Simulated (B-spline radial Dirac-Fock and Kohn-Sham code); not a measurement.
In the model described below, an N5 (4d5/2) vacancy in neutral curium, 1s2 2s2 2p6 3s2 3p6 3d10 4s2 4p6 4d10 4f14 5s2 5p6 5d10 5f5 6s2 6p6 6d3 7s2 (an excited configuration), lives for 0.10 fs, which corresponds to a natural width of 6.55 eV. Out of 1000 such holes, about 0.62 decay by emitting a photon, 866 by a Coster-Kronig transition that moves the hole within the N shell, and the rest by ordinary Auger emission. The strongest X-ray line is N5-N7 at 396.6 eV, with 60 % of the radiative rate. The strongest electron group is N5-N7O5 near 240 eV, with 22 % of the non-radiative rate. The Coster-Kronig yields by final subshell (the deeper hole where both stay in the shell) are N6 0.159, N7 0.707. Independent-particle models tend to overestimate Coster-Kronig rates.

These are calculated numbers from a radial atomic solver; the model is one-electron (LDA, Dirac) transition rates at Dirac-Fock energies.
